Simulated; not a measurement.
Task: Charge is removed step by step from the 6s1/2 level of Ba, starting from [Xe] 6s2. Calculated with a radial shooting solver on a logarithmic mesh with Libxc functionals: Dirac Kohn-Sham, PBE, spin-unpolarised, spherical densities, point nucleus. At the starting occupation the eigenvalue is -3.229 eV. Estimate the energy to remove one whole electron from this level, the eigenvalue at the end, and how far E(n) bends from a straight line.

Result: Delta-SCF 5.361 eV; final eigenvalue -7.582 eV; the deviation from the straight line is -0.545 eV at 0.5 electron removed, the largest on the grid computed. Slater's transition state (half an electron removed) gives 5.340 eV. Integrating minus the eigenvalue over the occupation (Janak's theorem) gives 5.361 eV. The mean slope of the eigenvalue, de/dn, is 4.35 eV per electron. Ionisation energy of Ba in the NIST Atomic Spectra Database: 5.212 eV (measured).

Beside tabulated values, note that spin-unpolarised runs miss the spin-polarisation part of the exchange energy of open shells.

Time and hardware: 5 timed runs behind this took 0.11 to 0.12 s of wall time each (median 0.11 s), on one thread (processor not recorded).
